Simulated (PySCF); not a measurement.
Molecule: SMILES [GeH4], GeH4.

Molfile (atoms numbered from 1):
```
GeH4
     RDKit          3D

  5  4  0  0  0  0  0  0  0  0999 V2000
    0.0034    0.0011   -0.0068 Ge  0  0  0  0  0  4  0  0  0  0  0  0
   -0.6162   -0.8802   -1.1033 H   0  0  0  0  0  0  0  0  0  0  0  0
    0.5700   -0.8919    1.1088 H   0  0  0  0  0  0  0  0  0  0  0  0
   -1.0754    0.9279    0.5763 H   0  0  0  0  0  0  0  0  0  0  0  0
    1.1353    0.8488   -0.6094 H   0  0  0  0  0  0  0  0  0  0  0  0
  1  2  1  0
  1  3  1  0
  1  4  1  0
  1  5  1  0
M  END
```

Geometry PBE0-D3(BJ)/def2-SVP throughout; GIAO in PySCF 2.14.0 with density-fitted response routines, gas phase, one conformer, non-relativistic; equivalent atoms averaged; functional PBE0.

(1) How do the absolute shieldings σ depend on the basis set? (ppm; last column core-seconds on shared hosts with different chips, so compare them loosely)

(2) Which nucleus moves most, in ppm?

(3) Taking the largest basis, pcSseg-3 (223 functions), as the yardstick, rank the others by their worst heavy-atom deviation.

Results:

(1) 
```
  basis set  functions     Ge1  H2/H3/H4/H5  core-s
   pcSseg-0         33  1855.3        29.14     1.7
   pcSseg-1         61  1657.7        27.66     1.5
aug-cc-pVDZ         72  1846.7        27.66     4.2
    cc-pVTZ         99  1720.4        27.69     6.6
   pcSseg-3        223  1664.4        27.64      22
```

(2) Ge1 (germanium bonded to 4 H): from 1657.7 ppm with pcSseg-1 to 1855.3 ppm with pcSseg-0. The smallest spread is 1.50 ppm, at H2/H3/H4/H5.

(3) pcSseg-1 6.7 ppm (61 functions), cc-pVTZ 56.0 ppm (99 functions), aug-cc-pVDZ 182.3 ppm (72 functions), pcSseg-0 190.9 ppm (33 functions).

Relativistic effects, spin–orbit coupling among them, are left out; they matter for Ge and for the light atoms bonded to it.

A small basis that lands close on one nucleus may do so by chance; judge by the trend and by all nuclei.

Hardware for the timed runs behind this: one thread of Arm Neoverse N1 (where recorded). Some machines were shared with other jobs.
